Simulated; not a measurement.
Consider the ligand exchange at the Si–C bond: `C#CC[SiH3]` + `O[CH2][ZnH]` → `[SiH3]O[CH2][ZnH]` + `C#CC`.

Calculated with an electronic-structure code (gas phase, PBE0-D4/def2-TZVP geometries, no zero-point term in ΔE). CCSD(T)/CBS adds triple-zeta CCSD(T) − MP2 to the extrapolated MP2 energy (def2 sets, frozen cores). This one scheme is used for every species. Functionals use def2-TZVPP. HSE06 is defined as in plane-wave codes. Scalar relativity is left out up to krypton. One conformer a species, not always the lowest.

`C#CC[SiH3]`:

```xyz
10

C    -0.649    0.143   -2.278
C     0.026   -0.062   -1.305
C     0.787   -0.289   -0.098
Si   -0.235    0.143    1.435
H    -1.235    0.320   -3.148
H     1.099   -1.337   -0.029
H     1.699    0.317   -0.096
H    -1.452   -0.704    1.480
H    -0.624    1.574    1.388
H     0.584   -0.105    2.652
```

`O[CH2][ZnH]`:

Cartesian coordinates in Å:
```
O 0.891 0.284 -1.182
C -0.311 -0.134 -0.522
Zn -0.299 0.263 1.413
H 1.607 -0.286 -0.894
H -0.539 -1.183 -0.749
H -1.114 0.447 -0.985
H -0.235 0.609 2.920
```

`[SiH3]O[CH2][ZnH]`:

Cartesian coordinates in Å:
```
Si -0.833 1.504 -0.465
O -0.594 0.012 0.181
C 0.698 -0.606 0.080
Zn 0.574 -2.365 0.951
H -2.247 1.866 -0.203
H -0.566 1.495 -1.931
H 0.079 2.504 0.160
H 1.458 0.027 0.559
H 0.991 -0.700 -0.975
H 0.439 -3.737 1.642
```

`C#CC`:

Cartesian coordinates in Å:
```
C 0.714 -0.067 1.541
C 0.210 -0.020 0.454
C -0.399 0.037 -0.861
H 1.161 -0.108 2.506
H -1.262 0.706 -0.861
H 0.313 0.404 -1.604
H -0.737 -0.953 -1.176
```

```tsv
level	ΔE (eV)
PBE-D4	-0.89
ωB97X-V	-1.05
BLYP	-1.02
HSE06	-0.95
```

Problem. What does CCSD(T)/CBS give? (Best estimate.)

Solution. The calculation gave: -1.05 eV. The listed levels differ from it by 0.16, 0.00, 0.03, 0.10 eV.

Largest T1 diagnostic among the species: 0.014.

Leaving LDA and LC-ωPBE aside and taking each functional with its dispersion term where it has one, the values, not all of them listed here, spread over 0.24 eV, from BHLYP-D4 to revPBE-D4. From BLYP to BHLYP (50 % exact exchange), in def2-TZVPP and without D4, ΔE moves by −0.12 eV. In def2-TZVPP, CCSD(T) changes the Hartree–Fock value by +0.18 eV (the triples alone add +0.02 eV) and MP2 changes it by +0.17 eV.

CCSD(T)/CBS has its own doubt, a few kJ/mol, so smaller differences from it don't rank the levels.

Wall-clock times of runs on species here (7 to 10 atoms): revPBE-D4/def2-TZVPP single point (4 runs), 0.6 to 2.2 s each; LC-wPBE/def2-TZVPP single point (4 runs), 0.75 to 2.8 s each; PBE0-D4/def2-TZVPP single point (4 runs), 0.75 to 3 s each; wB97X-V/def2-TZVPP single point (4 runs), 2.1 to 8.5 s each; PBE0-D4/def2-TZVP relaxation (4 runs), 4.9 to 26 s each; PBE0-D4/def2-TZVP vibrational analysis (4 runs), 21 s to 2.2 min each. They ran on 2 to 4 threads of various AMD EPYC and Arm Neoverse processors (where recorded). Some hosts were shared, and the program was a development build.
